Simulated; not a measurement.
Computed with frozen-core SC-NEVPT2@CASSCF(6e,6o)/aug-cc-pVTZ // PBE0-D3(BJ)/def2-TZVPD.

Input:
```yaml
crystal:
  periodic: [false, false, false]
  atoms:
    - { symbol: C, position_ang: [3.008036, -0.192317, 0.278712] }
    - { symbol: N, position_ang: [1.87801, -0.415255, 0.556924] }
    - { symbol: B, position_ang: [0.561672, -0.763652, 0.975151] }
    - { symbol: Si, position_ang: [-0.954348, 0.167334, 0.035587] }
    - { symbol: H, position_ang: [-1.862417, -0.867127, -0.566981] }
    - { symbol: H, position_ang: [-1.80632, 0.865168, 1.057811] }
    - { symbol: H, position_ang: [-0.824627, 1.205849, -1.076106] }
basis:
  gaussian: { orbitals: aug-cc-pVTZ }
correlation:
  method: sc_nevpt2
  active_space: { window: { electrons: 6, orbitals: 6 } }
total_charge: -1
```

Output:

```
WARN dft: RAYON_NUM_THREADS=2 ignored (pool sized by the plan → 2); use --threads N
Functional definition: HF
1480 factors; integrals over basis functions are off by at most 1.2e-3 eV
mean field evaluation 1: about -11090.6742 eV, gradient 1.8e1 eV
mean field evaluation 2: about -11090.8170 eV, gradient 1.9e1 eV
mean field evaluation 4: about -11092.7989 eV, gradient 3.1e0 eV
mean field evaluation 8: about -11092.8484 eV, gradient 3.9e-1 eV
mean field evaluation 16: about -11092.8507 eV, gradient 1.9e-6 eV
mean field -11092.85071457 eV, -407.6547447564 hartree, gradient 1.9e-6 eV, S^2 0.000000; 0 other end points of the search recorded, 0 dependent functions left out; unrestricted orbitals would lower it
reference -11092.85071457 eV, -407.6547447564 hartree; 18, 18 occupied and 239, 239 virtual orbitals, 1480 factors
state -11095.63873380 eV, -407.7572025731 hartree
state -11095.63873380 eV, -407.7572025731 hartree; corrected -11107.52781053 eV, -408.1941180842 hartree
Total energy: -11107.52781053 eV, -408.1941180842 hartree
```
